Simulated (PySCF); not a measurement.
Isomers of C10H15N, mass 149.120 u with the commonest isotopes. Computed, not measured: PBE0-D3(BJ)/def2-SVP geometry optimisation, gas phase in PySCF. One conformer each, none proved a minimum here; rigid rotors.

**Question.** Order these by rotational constant B, largest first.
A. `Cc1cccc(C)c1N(C)C`
B. `[CH3:1][CH2:2][N:3]([CH3:4])[c:5]1[cH:6][cH:7][c:8]([CH3:9])[cH:10][cH:11]1` with C1–C2–N3–C4 88°, C2–N3–C5–C6 -3°
C. `CN(C)C1=CC=CC12CCC2`
D. `[CH3:1][CH2:2][CH:3]([CH2:4][CH3:5])[c:6]1[cH:7][cH:8][n:9][cH:10][cH:11]1` with C1–C2–C3–C4 175°, C2–C3–C4–C5 -175°, C2–C3–C6–C7 116° (4-(3-pentyl)pyridine)

**Answer.** C (1128 MHz), A (1096 MHz), D (854.1 MHz), B (636.2 MHz).

**Question.** Order these by dipole moment, smallest first.
A. `[CH3:1][CH2:2][CH:3]([CH2:4][CH3:5])[c:6]1[cH:7][cH:8][n:9][cH:10][cH:11]1` with C1–C2–C3–C4 175°, C2–C3–C4–C5 -175°, C2–C3–C6–C7 116° (4-(3-pentyl)pyridine)
B. `C1C2(CCC2)C(=CC=1)N(C)C`
C. `[CH3:1][CH2:2][N:3]([CH3:4])[c:5]1[cH:6][cH:7][c:8]([CH3:9])[cH:10][cH:11]1` with C1–C2–N3–C4 88°, C2–N3–C5–C6 -3°
D. `Cc1cccc(C)c1N(C)C`

**Answer.** D (0.89 D), C (1.76 D), B (1.98 D), A (2.68 D).

**Question.** Order these by rotational constant A, smallest first.
A. `Cc1cccc(C)c1N(C)C`
B. `[CH3:1][CH2:2][N:3]([CH3:4])[c:5]1[cH:6][cH:7][c:8]([CH3:9])[cH:10][cH:11]1` with C1–C2–N3–C4 88°, C2–N3–C5–C6 -3°
C. `[CH3:1][CH2:2][CH:3]([CH2:4][CH3:5])[c:6]1[cH:7][cH:8][n:9][cH:10][cH:11]1` with C1–C2–C3–C4 175°, C2–C3–C4–C5 -175°, C2–C3–C6–C7 116°
D. `CN(C)C1=CC=CC12CCC2`

**Answer.** C (1437 MHz), A (1476 MHz), D (1528 MHz), B (2452 MHz).

| SMILES | point group | Ia (u·Å²) | Ib (u·Å²) | Ic (u·Å²) | κ | μa (D) | μb (D) | μc (D) |
| --- | --- | --- | --- | --- | --- | --- | --- | --- |
| CN(C)C1=CC=CC12CCC2 | C1 | 330.82 | 448.13 | 682.90 | -0.02 | 0.81 | 1.80 | 0.15 |
| Cc1cccc(C)c1N(C)C | C1 | 342.36 | 461.11 | 710.40 | 0.01 | 0.87 | 0.15 | 0.12 |
| CCC(CC)c1ccncc1 | – | 351.72 | 591.74 | 746.54 | -0.53 | 2.67 | 0.00 | 0.16 |
| CCN(C)c1ccc(C)cc1 | C1 | 206.13 | 794.35 | 950.66 | -0.89 | 1.76 | 0.13 | 0.11 |

Time and hardware: 4 timed runs behind this (PBE0-D3(BJ)/def2-SVP geometry optimisation; inputs of 26 atoms) took 2.5 to 6.4 min of wall time each, on 1 to 2 threads of various AMD EPYC and Intel Xeon processors. The hosts were shared with other jobs, which can slow a run.
